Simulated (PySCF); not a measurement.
# Finite-field polarisability of Cs⁻ (caesium, charge -1)

[Xe] 6s2, closed-shell 1S. All numbers are calculated (PySCF 2.14, scalar relativity by spin-free X2C-1e, in x2c-TZVPPall with one added diffuse shell each of s, p, d type (12s8p7d2f1g, 94 functions)). Frozen: [Kr] 4d10. Energy changes in a uniform field (μhartree):

```json
{"axis": "x", "F (au)": "0.0003", "HF": "-103.123", "MP2": "-66.978", "CCSD": "-81.644", "CCSD(T)": "-80.045"}
{"axis": "x", "F (au)": "0.0006", "HF": "-415.031", "MP2": "-269.685", "CCSD": "-328.370", "CCSD(T)": "-322.134"}
```

(1) Derive α along x at CCSD(T) from the two fields.

(2) And the mean polarisability at each level?

The polarisability of an anion needs two sets of diffuse s and p functions; this basis lacks them, so these values show the method and not the converged property.

## Answers

(1) With ΔE = −αF²/2 − γF⁴/24, α = −(16 ΔE(F) − ΔE(2F))/(6F²) = 1775 bohr³.

(2) HF 2287, MP2 1485, CCSD 1811, CCSD(T) 1775 bohr³.
